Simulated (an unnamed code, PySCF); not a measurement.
# Au2O(CH3)4 in two programs

Au2O(CH3)4 (singlet), relaxed with PySCF 2.14.0, RKS r2SCAN, Au def2-SVP with ECP60, O def2-SVP, C def2-SVP, H def2-SVP; non-relativistic Hamiltonian with scalar-relativistic core potentials where named; density fitting; no spin-orbit coupling:

```xyz
19

Au    0.0000    0.0000    1.2597
Au    0.0000    0.0000   -2.5990
O     0.0000    0.0000   -0.6796
C     0.0000    1.3939    2.7662
H     0.0000    2.3619    2.2420
H    -0.9056    1.2813    3.3777
H     0.9056    1.2813    3.3777
C     0.0000   -1.3939    2.7662
H     0.0000   -2.3619    2.2420
H     0.9056   -1.2813    3.3777
H    -0.9056   -1.2813    3.3777
C     0.0000    2.1099   -2.6708
H     0.0000    2.4301   -3.7310
H    -0.8960    2.5177   -2.1763
H     0.8960    2.5177   -2.1763
C     0.0000   -2.1099   -2.6708
H     0.0000   -2.4301   -3.7310
H     0.8960   -2.5177   -2.1763
H    -0.8960   -2.5177   -2.1763
```

There the HOMO–LUMO gap is 0.75 eV. The gap is small, and the closed shell wasn't tested for a lower spin-broken solution.

The same geometry by the unnamed code (PBE, PAW, a periodic box with 9 Å of vacuum):

```
spin-orbit coupling  gap (eV)  largest force component (eV/Å)
            without      0.53                            0.31
```

(1) What does the run with spin-orbit coupling give?

The spin-orbit runs use fully relativistic datasets of their own, so changes of a few hundredths of an eV needn't come from the coupling.

No frequency check is given that shows the relaxed geometry to be a minimum.

The two programs differ in functional, so their gaps don't test each other.

## Answers

(1) gap (eV): 0.65, largest force component (eV/Å): 0.42. It took 53 s on 4 threads of Arm Neoverse V1, on a shared host, peak memory 3.8 GiB.
